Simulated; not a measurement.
Species: neutral berkelium. Configuration: [Rn] 5f8 6d1 7s2 (not the ground configuration).

All-electron calculation, non-relativistic Kohn-Sham, LDA (Slater exchange, Perdew-Wang correlation), spin-unpolarised, spherical densities, point nucleus; relativity is left out, which matters for an element this heavy. Program: a radial shooting solver on a logarithmic mesh with Libxc functionals.

Energy parts (eV):
| part | energy |
|---|---|
| total | -791674.65 |
| kinetic | 791466.77 |
| electron-nucleus | -1878313.79 |
| Hartree | 307797.22 |
| exchange-correlation | -12624.84 |

Orbitals (lengths in bohr, moments of r in powers of bohr; <r^-3> diverges for s and p1/2; r(max) is where P^2 peaks; r(90%) holds 90 % of the orbital's charge):
| orbital | occ. | eigenvalue (eV) | r(90%) | r(max) | <r^-3> | <r^4> |
|---|---|---|---|---|---|---|
| 1s | 2 | -112073.6 | 0.0277 | 0.01035 | - | 2.651e-07 |
| 2s | 2 | -19653.08 | 0.0996 | 0.05594 | - | 0.00004111 |
| 2p | 6 | -19053.85 | 0.0884 | 0.04324 | 33190 | 0.00002538 |
| 3s | 2 | -5040.523 | 0.235 | 0.1507 | - | 0.001301 |
| 3p | 6 | -4742.940 | 0.227 | 0.1410 | 7599 | 0.001121 |
| 3d | 10 | -4185.118 | 0.203 | 0.1096 | 1392 | 0.0007070 |
| 4s | 2 | -1306.922 | 0.485 | 0.3265 | - | 0.02423 |
| 4p | 6 | -1166.881 | 0.488 | 0.3226 | 2013 | 0.02461 |
| 4d | 10 | -904.5253 | 0.491 | 0.3091 | 341.2 | 0.02482 |
| 4f | 14 | -538.5985 | 0.486 | 0.2591 | 90.57 | 0.02340 |
| 5s | 2 | -287.3810 | 0.976 | 0.6608 | - | 0.4019 |
| 5p | 6 | -231.1632 | 1.02 | 0.6779 | 507.3 | 0.4777 |
| 5d | 10 | -131.7175 | 1.14 | 0.7199 | 72.76 | 0.7446 |
| 6s | 2 | -40.5103 | 2.22 | 1.412 | - | 10.63 |
| 6p | 6 | -24.8499 | 2.54 | 1.545 | 77.47 | 18.20 |
| 5f | 8 | -16.1308 | 1.70 | 0.8521 | 10.75 | 3.993 |
| 6d | 1 | -3.7922 | 4.44 | 2.105 | 4.727 | 173.7 |
| 7s | 2 | -3.7206 | 6.48 | 3.790 | - | 756.8 |

The highest occupied level is 7s at -3.721 eV. Summed over all electrons, <r^2> = 107.2 bohr^2, which gives a Langevin (diamagnetic) susceptibility term of -84.9 x 10^-6 cm^3/mol. The density falls to 0.001 e/bohr^3 at r = 5.45 bohr. The electron density at the nucleus is 6.591e+05 e/bohr^3.

Run time: the run behind this needed 0.13 s of wall time on one thread (processor not recorded).
